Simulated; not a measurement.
Lv I, configuration [Rn] 5f14 6d10 7s2 7p4 (a chosen configuration; the ground configuration is not known). All-electron calculation, scalar-relativistic Kohn-Sham, PBE, spin-polarised, spherical densities, finite nucleus; open shells are filled with parallel spins first (spin-orbit coupling, left out, can overturn this in heavy ions); Fermi nuclear charge, rms radius 6.12 fm (estimated from 0.836 A^(1/3) + 0.57 fm). Program: a radial shooting solver on a logarithmic mesh with Libxc functionals.

Normalised radial functions P(r) = r R(r), r in bohr:

r	6d up	7s up	7p down
0.001558	0.0001	0.0830	0.0045
0.002518	0.0004	0.0887	0.0091
0.00407	0.0015	0.0797	0.0177
0.006577	0.0048	0.0445	0.0329
0.01063	0.0154	-0.0234	0.0553
0.01718	0.0453	-0.1016	0.0767
0.02776	0.1149	-0.1101	0.0679
0.04486	0.2234	0.0329	-0.0093
0.07192	0.2519	0.1691	-0.1024
0.1162	-0.0261	-0.0505	-0.0196
0.1878	-0.3553	-0.1962	0.1440
0.3035	0.1012	0.2716	-0.0863
0.4906	0.4833	-0.0690	-0.1187
0.7928	-0.4499	-0.3826	0.2949
1.281	-0.9781	0.5713	-0.0353
2.07	-0.4998	0.7827	-0.5948
3.346	-0.0970	0.2691	-0.5459
5.407	-0.0056	0.0260	-0.2185
8.739	-0.0001	0.0004	-0.0359

6d up: eigenvalue -26.434 eV, 3 radial nodes at r = 0.113, 0.285, 0.657 bohr, <r> = 1.41 bohr, 90 % of the charge inside 2.07 bohr. 7s up: eigenvalue -21.753 eV, 6 radial nodes at r = 0.00920, 0.0414, 0.109, 0.234, 0.471, 0.985 bohr, <r> = 1.97 bohr, 90 % of the charge inside 2.82 bohr. 7p down: eigenvalue -4.555 eV, 5 radial nodes at r = 0.0430, 0.122, 0.269, 0.559, 1.25 bohr, <r> = 3.08 bohr, 90 % of the charge inside 4.64 bohr.

Timing: the run behind this took 0.36 s on one thread (processor not recorded).
